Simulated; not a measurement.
Results of a calculation; reference values are marked as such.
B, configuration 1s1 2s2 2p2 (not the ground configuration). Code: a radial shooting solver on a logarithmic mesh with Libxc functionals. Model: non-relativistic Kohn-Sham, PBEsol, spin-polarised, spherical densities, point nucleus; open shells are filled with parallel spins first.

Local quantities along the radius. ELF = 1/(1 + alpha^2) is the electron localisation function; alpha = (tau - tau_W)/tau_unif compares the Pauli kinetic energy density with that of the uniform gas (summed over spins).

```
   r/bohr * ELF (the largest magnitude, 1, reaches the edge; | marks zero)
  0.01897 |                                                      *
  0.02335 |                                                      *
  0.02899 |                                                      *
  0.03569 |                                                      *
  0.04429 |                                                      *
  0.05453 |                                                      *
  0.06768 |                                                      *
  0.08333 |                                                      *
   0.1034 |                                                      *
   0.1273 |                                                      *
    0.158 |                                                      *
   0.1961 |                                                      *
   0.2415 |                                                     *
   0.2997 |                                                  *
    0.369 |                                      *
    0.458 |               *
   0.5638 |      *
   0.6998 |         *
   0.8616 |                          *
    1.069 |                                         *
    1.317 |                                               *
    1.634 |                                                *
    2.012 |                                               *
    2.497 |                                           *
    3.099 |                                 *
    3.815 |                *
    4.735 |   *
     5.83 |*
    7.236 *
```

On this mesh the ELF has minima near r = 0.56 bohr, which separate the shells, and maxima near 1.6 (0.89).

The run behind this took 0.1 s of wall time on one thread (processor not recorded).
